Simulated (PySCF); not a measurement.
C₃H₆BNO, SMILES CB1CN=CO1.

Geometry optimised at ωB97X-D3(BJ)/def2-SVP. The structure was generated by enumeration, and PubChem lists no compound with its InChIKey, so it may never have been made. The values are those of a single conformer.

Vertical ionisation energy (IE) and electron affinity (EA) in eV. Rows of orbital energies are one-electron estimates. Where ΔSCF, EOM or ADC give a negative EA the extra electron is unbound and the value depends on the basis.

```json
[
 {"level": "−ε(HOMO), −ε(LUMO), ωB97X/def2-TZVP (PySCF)", "IE": "10.18", "EA": "-1.89"},
 {"level": "−ε(HOMO), −ε(LUMO), PBE/def2-TZVP (PySCF)", "IE": "[?]", "EA": "[?]"}
]
```

Question: What belongs in the gaps? (Estimate from the structure and the level; the computed values follow.)

Answer: 
- −ε(HOMO), −ε(LUMO), PBE/def2-TZVP (PySCF), IE: 6.21
- −ε(HOMO), −ε(LUMO), PBE/def2-TZVP (PySCF), EA: 1.46
